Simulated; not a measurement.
Values are calculated unless marked as measured or tabulated.
Question: These are the eigenvalues of the occupied orbitals of an atom or ion with whole-number occupations (eV). Level of theory: scalar-relativistic Kohn-Sham, PBE, spin-unpolarised, spherical densities, point nucleus (a radial shooting solver on a logarithmic mesh with Libxc functionals).

orbital  eigenvalue
1s        -175170.0
2s        -35038.15
2p        -26830.67
3s        -9290.064
3p        -7092.120
3d        -5685.893
4s        -2598.549
4p        -1887.996
4d        -1352.296
4f        -839.6706
5s        -650.4559
5p        -417.5011
5d        -226.3476
6s        -113.7902
6p         -55.3372
5f         -51.0955
7s         -15.1202
6d         -13.0217

Which element is it, and in what charge state? The configuration may be excited.

Answer: Z = 108, hassium, charge +1: Hs+ in [Rn] 5f14 6d6 7s1. The list shows which subshells hold electrons but not how many an open one holds; the 1s level, -6437.4 hartree, gives Z - s = 113.5 by -(Z - s)^2/2, which with screening and relativity narrows Z to a few neighbours, and the depths of the outer levels then fix element, charge and occupations together.

Time and hardware: the calculation behind this took 0.29 s of wall time on one thread (processor not recorded).
